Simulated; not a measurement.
Reactions of FGaH₂O₂, SMILES `[OH][Ga]([OH])[F]`.

Isolated molecules relaxed with PBE0-D4/def2-TZVP; ΔE leaves out vibrations. CCSD(T)/CBS adds triple-zeta CCSD(T) − MP2 to the extrapolated MP2 energy (def2 sets, frozen cores). This one scheme is used for every species, atoms too. Functionals use def2-TZVPP. Open shells (•) are unrestricted, without spin–orbit coupling. Spin–orbit coupling would lower the free atoms: a little for F, O; clearly for Ga. Bonds to Br, Ga are less sure, by a few kJ/mol each and by 10 to 20 or more in all where they break to atoms, as the def2 sets lack core-valence functions. Scalar relativity is left out up to krypton. Each species was taken in one conformer, which may not be the lowest.

| reaction | PBE0-D4 (kJ/mol) | CCSD(T)/CBS(def2) (kJ/mol) |
| --- | --- | --- |
| `[OH][Ga]([OH])[F]` + HCl → `[OH][Ga]([OH])[Cl]` + H–F | -40 | -39 |
| `[OH][Ga]([OH])[F]` + `CC` → `C[CH2][Ga]([OH])[F]` + H₂O | 56 | 54 |
| `[OH][Ga]([OH])[F]` + H₂O → `[OH][Ga]([OH])[OH]` + H–F | 24 | 20 |
| `[OH][Ga]([OH])[F]` + `O[SiH3]` → `[OH][Ga]([OH])[O][SiH3]` + H–F | 10 | 3 |
| `[OH][Ga]([OH])[F]` → F• + `[OH][Ga][OH]`• | 521 | 553 |
| `[OH][Ga]([OH])[F]` + HCl → `[OH][Ga]([F])[Cl]` + H₂O | -61 | -56 |
| `[OH][Ga]([OH])[F]` → F• + Ga• + 2 H• + 2 O• | 2090 | 2160 |
| `[OH][Ga]([OH])[F]` + HBr → `[OH][Ga]([F])[Br]` + H₂O | -74 | -69 |
| `[OH][Ga]([OH])[F]` + H₂S → `[OH][Ga]([F])[SH]` + H₂O | -45 | -40 |
| `[OH][Ga]([OH])[F]` + H₂ → `[OH][GaH][F]` + H₂O | 22 | 28 |

Largest T1 diagnostic: 0.017, for `[OH][Ga][OH]`•.

Wall times of runs on species here (2 to 11 atoms): PBE0-D4/def2-TZVPP single point (18 runs), 0.05 to 7 s each; PBE0-D4/def2-TZVP vibrational analysis (16 runs), 0.15 s to 2.9 min each. They ran on 2 to 4 threads of AMD EPYC 7R13 or Arm Neoverse V1 (where recorded). Some hosts were shared, and the program was a development build.
